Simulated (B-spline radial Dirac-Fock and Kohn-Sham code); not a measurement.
## Magnetic form factor of the 3d shell of Np⁷¹⁺

System: Np⁷¹⁺, configuration 1s2 2s2 2p6 3s2 3p6 3d4.

Calculated with a radial B-spline solver, using Dirac-Fock orbitals of the configuration average with a finite nucleus. ⟨j_K⟩ is the integral of the 3d radial density with the spherical Bessel function j_K(4πsr), s = sin θ/λ.

| s (Å⁻¹) | ⟨j0⟩ | ⟨j2⟩ | ⟨j4⟩ |
| --- | --- | --- | --- |
| 0 | 1.0000 | 0.0000 | 0.0000 |
| 0.05 | 0.9997 | 0.0001 | 0.0000 |
| 0.1 | 0.9986 | 0.0006 | 0.0000 |
| 0.15 | 0.9969 | 0.0012 | 0.0000 |
| 0.2 | 0.9945 | 0.0022 | 0.0000 |
| 0.25 | 0.9914 | 0.0034 | 0.0000 |
| 0.3 | 0.9877 | 0.0049 | 0.0000 |
| 0.35 | 0.9832 | 0.0067 | 0.0000 |
| 0.4 | 0.9782 | 0.0087 | 0.0000 |
| 0.45 | 0.9724 | 0.0110 | 0.0000 |
| 0.5 | 0.9661 | 0.0135 | 0.0001 |
| 0.6 | 0.9515 | 0.0192 | 0.0002 |
| 0.7 | 0.9346 | 0.0258 | 0.0003 |
| 0.8 | 0.9155 | 0.0332 | 0.0005 |
| 0.9 | 0.8943 | 0.0413 | 0.0007 |
| 1 | 0.8711 | 0.0500 | 0.0011 |
| 1.1 | 0.8462 | 0.0593 | 0.0016 |
| 1.2 | 0.8198 | 0.0690 | 0.0022 |
| 1.4 | 0.7629 | 0.0894 | 0.0039 |
| 1.6 | 0.7022 | 0.1103 | 0.0063 |

Radial moments of the shell: ⟨r²⟩ = 0.01872, ⟨r⁴⟩ = 0.0005855, ⟨r⁶⟩ = 2.754e-05 in powers of bohr.
